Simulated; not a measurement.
Results of a calculation; reference values are marked as such.
Species: Cm II. Configuration: [Rn] 5f7 7s2 (the NIST ground configuration). Level of theory: scalar-relativistic Kohn-Sham, r2SCAN, spin-polarised, spherical densities, finite nucleus; open shells are filled with parallel spins first (spin-orbit coupling, left out, can overturn this in heavy ions); meta-GGA in the generalised Kohn-Sham scheme; Fermi nuclear charge, rms radius 5.8153 fm (a radial shooting solver on a logarithmic mesh with Libxc functionals).

Normalised radial functions P(r) = r R(r), r in bohr:

```
   r/bohr * 6s up (the largest magnitude, 0.955, reaches the edge; | marks zero)
0.0007229                             | *
 0.001159                             | *
 0.001873                             |  *
 0.003003                             |   *
 0.004852                             |   *
 0.007779                             |  *
  0.01257                             |*
  0.02016                          *  |
  0.03231                       *     |
  0.05222                           * |
  0.08372                             |      *
   0.1353                             |   *
   0.2169                  *          |
   0.3505                             |  *
    0.562                             |              *
   0.9082          *                  |
    1.456  *                          |
    2.353                     *       |
    3.772                            *|
    6.097                             *
    9.774                             *
```

6s up: eigenvalue -66.878 eV, 5 radial nodes at r = 0.0142, 0.0591, 0.152, 0.333, 0.719 bohr, <r> = 1.34 bohr, 90 % of the charge inside 1.90 bohr.

Run time: the calculation behind this took 0.45 s of wall time on one thread (processor not recorded).
